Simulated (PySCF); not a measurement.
# Substituent chemical shifts

Parent skeleton `[F:1][CH2:2][C:3]1=[CH:4][CH2:5]1`; one hydrogen on atom 4 is replaced by X. Hydrogens on one atom are averaged.

- coordinates at the GFN2-xTB level
- shielding tensors at PBE0/pcSseg-1 (GIAO)
- code: PySCF 2.14
- equivalent nuclei averaged, relativity neglected, one computed conformer, gas phase

Shifts are taken against calculated references (same method and geometry level): 19F (σref 170.95) vs CFCl3; 13C (σref 186.93), 1H (σref 31.72) against TMS.

Parent (X = H): F1 -254.3, C2 85.9, C3 125.3, C4 109.8, C5 9.5, H(C2) 5.98, H(C5) 1.13 ppm. Effects are Δδ = δ(X) − δ(H), positive for deshielding.

Q: Give Δδ (ppm) for X = OiPr, allyl, cPent, vinyl, CH2SiH3, CF3, propynyl, isopropenyl.

A: 
| X | SMILES | F1 | C2 | C3 | C4 | C5 | H(C2) | H(C5) |
| --- | --- | --- | --- | --- | --- | --- | --- | --- |
| OiPr | CC(C)OC1=C(CF)C1 | +14.3 | -7.4 | -49.2 | +39.4 | +9.0 | -0.37 | +0.58 |
| allyl | C=CCC1=C(CF)C1 | +2.2 | -7.9 | -9.4 | +20.7 | +2.6 | -0.31 | -0.03 |
| cPent | FCC1=C(C2CCCC2)C1 | +3.2 | +0.1 | -12.7 | +15.4 | +3.2 | -0.11 | -0.09 |
| vinyl | C=CC1=C(CF)C1 | +1.9 | +1.0 | -4.4 | +8.1 | +1.7 | +0.07 | +0.05 |
| CH2SiH3 | FCC1=C(C[SiH3])C1 | +5.8 | -9.0 | -14.8 | +19.5 | +1.2 | -0.34 | -0.10 |
| CF3 | FCC1=C(C(F)(F)F)C1 | -1.0 | -1.7 | +5.7 | +2.1 | +6.0 | -0.02 | +0.39 |
| propynyl | CC#CC1=C(CF)C1 | -1.0 | +0.9 | -1.8 | -5.3 | +6.3 | -0.04 | +0.18 |
| isopropenyl | C=C(C)C1=C(CF)C1 | +6.1 | +0.7 | -5.4 | +10.7 | +2.4 | +0.02 | +0.09 |

Q: Which position responds most, and to which substituents?

A: C3: from -49.2 ppm with OiPr to +5.7 ppm with CF3.

Unscaled 19F shifts against computed CFCl3 carry errors that often reach 10 to 50 ppm.

Timing: 9 timed runs behind this (PBE0/pcSseg-1 NMR shielding; inputs of 10 to 23 atoms) took 13 to 90 s of wall time each (median 55 s), on one thread of Arm Neoverse N1 or Arm Neoverse V1. The hosts were shared with other jobs.
